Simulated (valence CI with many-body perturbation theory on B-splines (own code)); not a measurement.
# Forbidden lines of Lv109+

Method: valence CI with perturbative core correlation (CI+MBPT): five valence electrons over a frozen Dirac-Fock core [He], a basis of 11 s, 11 p, 10 d, 8 f, 5 g, 2 h functions for each j, with the one-electron correlation potential Σ1, the two-electron term Σ2, the three-electron term Σ3, Breit, model QED; selected CI, second order for the rest, scaled by the run's own slope (own B-spline code, finite nucleus).

The last digits are not significant, and no measured levels were compared; by estimate large intervals hold to a few tenths of a per cent, small ones and those within an open d or f shell to about a per cent. Among the levels kept, up to 5200 cm⁻¹ of a level comes from second order outside the variational space, and about a tenth of that is noise between levels of different J, which matters for small intervals. The start configuration was taken from a lighter ion of the sequence.

Lines 1 to 50 of 105 in falling wavelength, among levels below 40292 eV, chosen from the decays that carry over 1 % of a level's rate. Wavelengths and rates use the calculated energies. Electric multipoles are in the length gauge, E1 and E2 with the static RPA response of the core. S is in atomic units (e²a₀⁴ for E2 and M2, e²a₀⁶ for E3), for M1 in squared Bohr magnetons. Weak lines are less certain than strong ones. Lines between different terms over intervals too small for the method are left out, as are lines whose strength nearly cancels. The highest levels of a list are the least certain.

Levels are named by their leading jj configuration (3d3/2^4 stands for four electrons in 3d with j = 3/2), which in mixed levels can hold well under half, so a name can repeat and another be missing. Letters in brackets count levels of one name in rising energy.

| λ vac (Å) | Upper | Lower | Type | A (s⁻¹) | S (a.u.) |
| --- | --- | --- | --- | --- | --- |
| 2.429 | (2s 2p1/2^2 2p3/2 3d5/2) J=9/2 | (2s 2p1/2^2 2p3/2 3s) J=5/2 | E2 | 2.36e+11 | 1.78e-04 |
| 2.423 | (2s^2 2p1/2 2p3/2 3d5/2) J=9/2 | (2s^2 2p1/2 2p3/2 3s) J=5/2 | E2 | 2.39e+11 | 1.78e-04 |
| 2.137 | (2s^2 2p1/2^2 6h11/2) J=11/2 | (2s^2 2p1/2^2 4f7/2) J=7/2 | E2 | 5.21e+12 | 2.49e-03 |
| 2.090 | (2s^2 2p1/2^2 6h9/2) J=9/2 | (2s^2 2p1/2^2 4f5/2) J=5/2 | E2 | 5.05e+12 | 1.80e-03 |
| 1.435 | (2s^2 2p1/2^2 4p3/2) J=3/2 | (2s^2 2p1/2^2 3p3/2) J=3/2 | E2 | 2.57e+12 | 5.58e-05 |
| 1.029 | (2s^2 2p1/2^2 5g9/2) J=9/2 | (2s^2 2p1/2^2 3d5/2) J=5/2 | E2 | 1.92e+13 | 1.98e-04 |
| 0.9709 | (2s^2 2p1/2^2 5g7/2) J=7/2 | (2s^2 2p1/2^2 3d3/2) J=3/2 | E2 | 1.83e+13 | 1.13e-04 |
| 0.9606 | (2s^2 2p1/2^2 4d3/2) J=3/2 | (2s^2 2p1/2^2 3s) J=1/2 | E2 | 1.40e+13 | 4.09e-05 |
| 0.9479 | (2s^2 2p1/2^2 4f5/2) J=5/2 | (2s^2 2p1/2^2 3p1/2) J=1/2 | E2 | 2.88e+13 | 1.18e-04 |
| 0.9076 | (2s^2 2p1/2 2p3/2^2) J=3/2 | (2s^2 2p1/2^2 2p3/2) J=3/2 | M1 | 1.85e+13 | 2.05e+00 |
| 0.9076 | (2s^2 2p1/2 2p3/2^2) J=3/2 | (2s^2 2p1/2^2 2p3/2) J=3/2 | E2 | 2.75e+11 | 6.05e-07 |
| 0.9071 | (2s^2 2p1/2 2p3/2^2) J=5/2 | (2s^2 2p1/2^2 2p3/2) J=3/2 | M1 | 3.05e+12 | 5.07e-01 |
| 0.9071 | (2s^2 2p1/2 2p3/2^2) J=5/2 | (2s^2 2p1/2^2 2p3/2) J=3/2 | E2 | 9.47e+11 | 3.12e-06 |
| 0.9044 | (2s^2 2p1/2 2p3/2 3p3/2) J=5/2 [a] | (2s^2 2p1/2^2 3p3/2) J=3/2 | M1 | 1.14e+13 | 1.87e+00 |
| 0.9044 | (2s^2 2p1/2 2p3/2 3p1/2) J=1/2 | (2s^2 2p1/2^2 3p1/2) J=1/2 | M1 | 1.24e+13 | 6.82e-01 |
| 0.9044 | (2s^2 2p1/2 2p3/2 3p1/2) J=3/2 [a] | (2s^2 2p1/2^2 3p1/2) J=1/2 | M1 | 8.14e+12 | 8.93e-01 |
| 0.9043 | (2s^2 2p1/2 2p3/2 3p1/2) J=5/2 | (2s^2 2p1/2^2 3p1/2) J=1/2 | E2 | 6.10e+11 | 1.98e-06 |
| 0.9042 | (2s^2 2p1/2 2p3/2 3p3/2) J=1/2 [a] | (2s^2 2p1/2^2 3p3/2) J=3/2 | M1 | 8.34e+12 | 4.57e-01 |
| 0.9041 | (2s^2 2p1/2 2p3/2 3p3/2) J=3/2 [a] | (2s^2 2p1/2^2 3p3/2) J=3/2 | M1 | 4.04e+12 | 4.43e-01 |
| 0.9036 | (2s^2 2p1/2 2p3/2 3d5/2) J=7/2 [a] | (2s^2 2p1/2^2 3d5/2) J=5/2 | M1 | 1.09e+13 | 2.39e+00 |
| 0.9033 | (2s^2 2p1/2 2p3/2 3d5/2) J=9/2 | (2s^2 2p1/2^2 3d5/2) J=5/2 | E2 | 5.21e+11 | 2.80e-06 |
| 0.9005 | (2s^2 2p3/2^3) J=3/2 | (2s^2 2p1/2 2p3/2^2) J=1/2 | M1 | 4.67e+12 | 5.05e-01 |
| 0.9005 | (2s^2 2p1/2 2p3/2 3p3/2) J=3/2 [b] | (2s^2 2p1/2^2 3p3/2) J=3/2 | M1 | 8.48e+12 | 9.18e-01 |
| 0.8989 | (2s^2 2p1/2 2p3/2^2) J=1/2 | (2s^2 2p1/2^2 2p3/2) J=3/2 | M1 | 9.42e+12 | 5.07e-01 |
| 0.8989 | (2s^2 2p1/2 2p3/2^2) J=1/2 | (2s^2 2p1/2^2 2p3/2) J=3/2 | E2 | 7.06e+11 | 7.40e-07 |
| 0.8968 | (2s^2 2p1/2 2p3/2 3p3/2) J=1/2 [b] | (2s^2 2p1/2^2 3p3/2) J=3/2 | M1 | 4.19e+12 | 2.24e-01 |
| 0.8953 | (2s^2 2p1/2 2p3/2 3p1/2) J=3/2 [b] | (2s^2 2p1/2^2 3p1/2) J=1/2 | M1 | 4.20e+12 | 4.47e-01 |
| 0.8924 | (2s^2 2p3/2^3) J=3/2 | (2s^2 2p1/2 2p3/2^2) J=5/2 | M1 | 4.80e+12 | 5.06e-01 |
| 0.8924 | (2s^2 2p3/2^3) J=3/2 | (2s^2 2p1/2 2p3/2^2) J=5/2 | E2 | 1.52e+12 | 3.07e-06 |
| 0.8919 | (2s^2 2p3/2^3) J=3/2 | (2s^2 2p1/2 2p3/2^2) J=3/2 | M1 | 1.90e+13 | 2.00e+00 |
| 0.8814 | (2s^2 2p1/2^2 6g9/2) J=9/2 | (2s^2 2p1/2^2 3d5/2) J=5/2 | E2 | 1.42e+13 | 6.73e-05 |
| 0.8727 | (2s 2p1/2^2 2p3/2 3d5/2) J=9/2 | (2s^2 2p1/2^2 3d5/2) J=5/2 | M2 | 1.58e+11 | 7.14e-07 |
| 0.8374 | (2s^2 2p1/2^2 6g7/2) J=7/2 | (2s^2 2p1/2^2 3d3/2) J=3/2 | E2 | 1.36e+13 | 4.01e-05 |
| 0.6169 | (2s^2 2p1/2 2p3/2 3p1/2) J=1/2 | (2s^2 2p1/2 2p3/2^2) J=1/2 | M1 | 2.49e+12 | 4.33e-02 |
| 0.6169 | (2s^2 2p1/2 2p3/2 3p1/2) J=3/2 [a] | (2s^2 2p1/2 2p3/2^2) J=1/2 | E2 | 2.48e+12 | 7.91e-07 |
| 0.6169 | (2s^2 2p1/2 2p3/2 3p1/2) J=3/2 [a] | (2s^2 2p1/2 2p3/2^2) J=1/2 | M1 | 1.48e+12 | 5.16e-02 |
| 0.6168 | (2s^2 2p1/2 2p3/2 3p1/2) J=5/2 | (2s^2 2p1/2 2p3/2^2) J=1/2 | E2 | 6.09e+12 | 2.91e-06 |
| 0.6143 | (2s^2 2p1/2^2 3p1/2) J=1/2 | (2s^2 2p1/2^2 2p3/2) J=3/2 | E2 | 3.12e+13 | 4.88e-06 |
| 0.6143 | (2s^2 2p1/2^2 3p1/2) J=1/2 | (2s^2 2p1/2^2 2p3/2) J=3/2 | M1 | 7.45e+12 | 1.28e-01 |
| 0.6131 | (2s^2 2p1/2 2p3/2 3p1/2) J=1/2 | (2s^2 2p1/2 2p3/2^2) J=5/2 | E2 | 6.31e+12 | 9.76e-07 |
| 0.6131 | (2s^2 2p1/2 2p3/2 3p1/2) J=3/2 [a] | (2s^2 2p1/2 2p3/2^2) J=5/2 | M1 | 4.97e+12 | 1.70e-01 |
| 0.6131 | (2s^2 2p1/2 2p3/2 3p1/2) J=3/2 [a] | (2s^2 2p1/2 2p3/2^2) J=5/2 | E2 | 8.47e+11 | 2.62e-07 |
| 0.6130 | (2s^2 2p1/2 2p3/2 3p1/2) J=5/2 | (2s^2 2p1/2 2p3/2^2) J=5/2 | E2 | 1.76e+13 | 8.15e-06 |
| 0.6130 | (2s^2 2p1/2 2p3/2 3p1/2) J=5/2 | (2s^2 2p1/2 2p3/2^2) J=5/2 | M1 | 3.54e+12 | 1.81e-01 |
| 0.6129 | (2s^2 2p1/2 2p3/2 3p1/2) J=1/2 | (2s^2 2p1/2 2p3/2^2) J=3/2 | E2 | 9.47e+12 | 1.46e-06 |
| 0.6129 | (2s^2 2p1/2 2p3/2 3p1/2) J=1/2 | (2s^2 2p1/2 2p3/2^2) J=3/2 | M1 | 6.34e+12 | 1.08e-01 |
| 0.6128 | (2s^2 2p1/2 2p3/2 3p1/2) J=3/2 [a] | (2s^2 2p1/2 2p3/2^2) J=3/2 | E2 | 1.75e+13 | 5.39e-06 |
| 0.6128 | (2s^2 2p1/2 2p3/2 3p1/2) J=5/2 | (2s^2 2p1/2 2p3/2^2) J=3/2 | E2 | 4.40e+12 | 2.03e-06 |
| 0.6126 | (2s^2 2p1/2 2p3/2 3p1/2) J=3/2 [b] | (2s^2 2p1/2 2p3/2^2) J=1/2 | E2 | 3.59e+12 | 1.11e-06 |
| 0.6089 | (2s^2 2p1/2 2p3/2 3p1/2) J=3/2 [b] | (2s^2 2p1/2 2p3/2^2) J=5/2 | E2 | 1.67e+13 | 4.98e-06 |

The calculation behind this took 72 s on one thread of Arm Neoverse V1. The host was shared with other jobs.
